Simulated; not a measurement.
Values are calculated unless marked as measured or tabulated.
Re I, 75 electrons, occupied as [Xe] 4f14 5d5 6s1.75 7s0.25 (fractional occupations, a model configuration). Code: a radial shooting solver on a logarithmic mesh with Libxc functionals. Model: Dirac Kohn-Sham, BLYP, spin-unpolarised, spherical densities, finite nucleus; open shells are shared between the two j in proportion to 2j + 1; Fermi nuclear charge, rms radius 5.3698 fm.

X-ray form factor f0, the Fourier transform of the density (f0(0) = 75):

sin(theta)/lambda (1/angstrom)  f0 (electrons)
0.05                                    73.620
0.1                                     70.729
0.15                                    67.084
0.2                                     63.313
0.25                                    59.668
0.3                                     56.205
0.4                                     49.869
0.5                                     44.355
0.6                                     39.615
0.8                                     31.966
1                                       26.164
1.25                                    21.041
1.5                                     17.774
2                                       14.055

Cost: the calculation behind this took 0.16 s on one thread (processor not recorded).
